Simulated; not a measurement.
The numbers below are computed, except where a source is named.
Species: the helium ion He+. Configuration: 1s1 (the NIST ground configuration).

Code: a radial shooting solver on a logarithmic mesh with Libxc functionals. Model: Dirac Kohn-Sham, SOGGA, spin-unpolarised, spherical densities, finite nucleus; Gaussian nuclear charge, rms radius 1.6755 fm.

Energy parts (eV):
| part | energy |
|---|---|
| total | -50.989 |
| kinetic | 50.599 |
| electron-nucleus | -104.924 |
| Hartree | 16.248 |
| exchange-correlation | -12.912 |

Orbitals (lengths in bohr, moments of r in powers of bohr; r(90%) holds 90 % of the orbital's charge):
orbital  occ.  eigenvalue (eV)   <r^2>  r(90%)  small-component weight
1s1/2       1         -38.4722  0.8409    1.41                4.95e-05

The highest occupied level is 1s1/2 at -38.472 eV. Summed over all electrons, <r^2> = 0.8409 bohr^2, which gives a Langevin (diamagnetic) susceptibility term of -0.666 x 10^-6 cm^3/mol.

The calculation behind this took 0.03 s of wall time on one thread (processor not recorded).
